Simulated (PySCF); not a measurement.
Spin-Hamiltonian simulation

Molecule: SMILES [F][GeH2][Br], BrFGeH$_{2}$.

Cartesian coordinates in Å; atom numbers follow the order of the lines, from 1:
```xyz
5

F    -0.627    1.381   -0.274
Ge    0.148   -0.164   -0.127
Br    2.409    0.201   -0.117
H    -0.268   -0.747    1.225
H    -0.220   -0.970   -1.375
```

Computed data (PySCF): J couplings at B3LYP/pcJ-1 (pcSseg-1 on Br, pcSseg-1 on Ge), PBE0/pcSseg-1 with gauge-including orbitals, geometry: PBE0-D3(BJ)/def2-SVP. One conformer, fast rotation and ring inversion assumed for equivalent nuclei, no relativistic terms, isolated molecule.

Shifts are taken against calculated references (same method and geometry level): TMS for 1H (σ = 31.27 ppm).

Shifts (ppm): F1 -184.5, H4/H5 6.24.
Couplings (Hz): F1–H4, F1–H5: 41.0; H4–H5: 60.0.

The 3-spin Hamiltonian (Zeeman plus full scalar coupling among like nuclei) was diagonalised exactly; lines are Lorentzian, 0.7 Hz wide, and the maxima above 3 % are listed with the tallest set to 100.

**Question.** Give the 1H peak list of this spin system at 60 MHz.

**Answer.** 
δ in ppm (height): 6.582 (100), 5.898 (100)

**Question.** And at 500 MHz?

**Answer.** 
δ in ppm (height): 6.281 (100), 6.199 (100)

Relativistic effects, spin–orbit coupling among them, are left out; they matter for Br, Ge and for the light atoms bonded to it.

Timing: of two timed runs behind this (inputs of 5 atoms), the shorter took 6.4 s of wall time and the longer 10 s, on one thread of Arm Neoverse V2. Among them: PBE0/pcSseg-1 NMR shielding, 6.4 s. The hosts were shared with other jobs, which can slow a run.
